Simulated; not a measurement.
`B[SiH2]C=N`, relaxed with RKS PBE0-D4/def2-TZVP in the Gaussian-basis code of the program from a PBE-D4/def2-SVP geometry. The force threshold is 0.005 eV/Å; the program also tests the step.

Total charge 0; spin multiplicity 1.

Start:

```xyz
10

B    -0.298    1.152   -1.422
Si   -0.646   -0.481   -0.316
C     0.908   -0.593    0.840
N     0.963   -0.317    2.089
H     0.496    1.104   -2.344
H    -0.775    2.233   -1.134
H    -0.702   -1.756   -1.119
H    -1.843   -0.411    0.600
H     1.856   -0.932    0.359
H     0.042    0.002    2.447
```

```tsv
step	energy (eV)	largest force (eV/Å)	largest move (Å)
1	-11170.6276	0.732	0.000
2	-11170.6662	0.236	0.038
3	-11170.6668	0.296	0.041
4	-11170.6702	0.163	0.057
5	-11170.6741	0.053	0.016
6 (rejected)	-11170.6740	0.115	0.033
7	-11170.6747	0.023	0.016
8	-11170.6759	0.052	0.084
9	-11170.6763	0.169	0.133
10	-11170.6778	0.079	0.026
11	-11170.6779	0.145	0.053
12	-11170.6805	0.021	0.081
13	-11170.6805	0.227	0.171
14	-11170.6812	0.123	0.019
15 (rejected)	-11170.6757	0.441	0.200
16	-11170.6837	0.068	0.098
17	-11170.6840	0.070	0.012
18	-11170.6845	0.023	0.050
19 (rejected)	-11170.6839	0.085	0.013
20	-11170.6846	0.011	0.006
21	-11170.6847	0.052	0.060
22	-11170.6848	0.027	0.006
23	-11170.6849	0.012	0.010
24	-11170.6849	0.008	0.013
25	-11170.6849	0.007	0.007
26	-11170.6849	0.002	0.005
```

End:

```xyz
10

B    -0.316    1.170   -1.520
Si   -0.591   -0.316   -0.201
C     0.947   -0.621    0.867
N     0.999   -0.580    2.134
H     0.730    1.269   -2.091
H    -1.173    1.958   -1.792
H    -0.840   -1.536   -1.030
H    -1.732   -0.135    0.741
H     1.894   -0.840    0.356
H     0.082   -0.369    2.536
```

It took 77 s on 2 threads of an Arm Neoverse V2 on a shared host, with 0.34 GiB of host memory at the peak.
